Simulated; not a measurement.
A set of 12 reactions (ligand exchange), with CCSD(T)/CBS values in kJ/mol:

| reaction | ΔE |
| --- | --- |
| `F/C=C(\[SiH3])CF` + `N=C(N)O` → `N=C(N)O[SiH3]` + `F/C=C\CF` | -79.0 |
| `[CH3][SbH][C](C)=O` + `CCO` → `CC[O][SbH][CH3]` + `CC=O` | -21.4 |
| `CC(F)(F)[SiH2]F` + `B[SeH]` → `B[Se][SiH2]F` + `CC(F)F` | -92.9 |
| `N[Si]N` + `CNC` → `CN(C)[Si]N` + NH₃ | -6.0 |
| `[OH][Zr]([OH])([F])[F]` + H–F → `[OH][Zr]([F])([F])[F]` + H₂O | -44.6 |
| `C[Si](C)(F)C#N` + HCl → `C[Si](F)(Cl)C#N` + CH₄ | -93.9 |
| `[SiH3][CH2][GeH2][SH]` + `C[S][Sn][OH]` → `C[S][Sn][O][SiH3]` + `[CH3][GeH2][SH]` | -104.8 |
| `C=C[CH2][SnH]([CH3])[O]C` + H₂Se → `C[O][SnH]([CH3])[SeH]` + `C=CC` | -102.9 |
| `F[Si](F)(F)[GeH3]` + `F[Si](F)(F)S` → `F[Si](F)(F)S[Si](F)(F)F` + GeH₄ | -44.0 |
| `C[N](C)[In]([F])[SH]` + `O[SiH3]` → `[F][In]([SH])[O][SiH3]` + `CNC` | -30.0 |
| `S=C[SiH2][SnH3]` + H₂Se → `S=C[SiH2][SeH]` + `[SnH4]` | -30.1 |
| `OB[Si](F)(F)Cl` + `OCS` → `OBSCO` + `F[SiH](F)Cl` | -109.0 |

Calculated with an electronic-structure code (gas phase, PBE0-D4/def2-TZVP geometries, no zero-point term in ΔE). CCSD(T)/CBS is the MP2 limit (def2-TZVPP, def2-QZVPP) plus CCSD(T) − MP2 in def2-TZVPP, frozen cores. This one scheme is used for every species. Double bonds are as drawn, so ΔE can hold a change between cis and trans. Functionals use def2-TZVPP. B3LYP here is the variant with VWN-RPA as its local correlation; programs differ in this. Elements past krypton have def2 core potentials. For Ge, In, Sb, Se, Sn, Zr outer-core shells are correlated without core-valence functions, which leaves a few kJ/mol of doubt a bond. Scalar relativity is left out up to krypton. Each species was taken in one conformer, which may not be the lowest.

Q: Give the mean, mean absolute and largest difference (level minus CCSD(T)/CBS, kJ/mol) for: PBE-D4, PBE0-D4, B3LYP-D4, PBE, r2SCAN, PBE0, B3LYP, MP2/def2-TZVPP, SCS-MP2/def2-TZVPP, HF/def2-QZVPP, MP2/def2-QZVPP, HF/CBS(def2), MP2/CBS(def2), CCSD/CBS(def2). (An estimate is asked.)

A: the program gave:
```json
{"level": "PBE-D4", "mean": "4.1", "mean absolute": "5.8", "largest": "12.7"}
{"level": "PBE0-D4", "mean": "1.8", "mean absolute": "3.3", "largest": "9.1"}
{"level": "B3LYP-D4", "mean": "-0.8", "mean absolute": "2.6", "largest": "6.3"}
{"level": "PBE", "mean": "4.2", "mean absolute": "6.8", "largest": "12.9"}
{"level": "r2SCAN", "mean": "-1.2", "mean absolute": "4.3", "largest": "-9.5"}
{"level": "PBE0", "mean": "1.8", "mean absolute": "4.8", "largest": "9.5"}
{"level": "B3LYP", "mean": "-0.5", "mean absolute": "5.9", "largest": "10.5"}
{"level": "MP2/def2-TZVPP", "mean": "-1.8", "mean absolute": "4.3", "largest": "-9.3"}
{"level": "SCS-MP2/def2-TZVPP", "mean": "-2.6", "mean absolute": "3.2", "largest": "-7.0"}
{"level": "HF/def2-QZVPP", "mean": "-9.9", "mean absolute": "13.6", "largest": "-27.7"}
{"level": "MP2/def2-QZVPP", "mean": "-2.5", "mean absolute": "3.8", "largest": "-9.3"}
{"level": "HF/CBS(def2)", "mean": "-10.0", "mean absolute": "13.8", "largest": "-27.9"}
{"level": "MP2/CBS(def2)", "mean": "-2.5", "mean absolute": "3.8", "largest": "-9.3"}
{"level": "CCSD/CBS(def2)", "mean": "-0.6", "mean absolute": "2.0", "largest": "4.2"}
```

The largest T1 diagnostic in the set is 0.017, for `[OH][Zr]([F])([F])[F]` (customary mark 0.02).

CCSD(T)/CBS is a level of theory with its own doubt, and the functionals carry their triple-zeta basis error, so these figures describe this set and don't rank the functionals.

Wall-clock times of runs on species here (2 to 19 atoms): PBE-D4/def2-TZVPP single point (46 runs), 0.2 to 6 s each on 2 to 4 threads, plus one NVIDIA H100 GPU for 6 of the runs; PBE0-D4/def2-TZVPP single point (46 runs), 0.15 to 8 s each on 2 to 4 threads, plus one NVIDIA H100 GPU for 6 of the runs; CCSD(T)/def2-QZVPP single point (10 runs), 0.75 s to 3.2 min each on 2 threads, plus one NVIDIA H100 GPU for 2 of the runs; MP2/def2-QZVPP single point (34 runs), 3.3 to 56 s each on 2 to 4 threads, plus one NVIDIA H100 GPU for 7 of the runs; CCSD(T)/def2-TZVPP single point (46 runs), 0.25 s to 7.9 min each on 2 to 4 threads, plus one NVIDIA H100 GPU for 8 of the runs; PBE0-D4/def2-TZVP vibrational analysis (33 runs), 0.8 s to 4.4 min each on 2 to 4 threads, plus one NVIDIA H100 GPU for 2 of the runs. They ran on various AMD EPYC, Arm Neoverse and Intel Xeon processors (where recorded). Some hosts and some GPUs were shared with other jobs. The program was a development build.
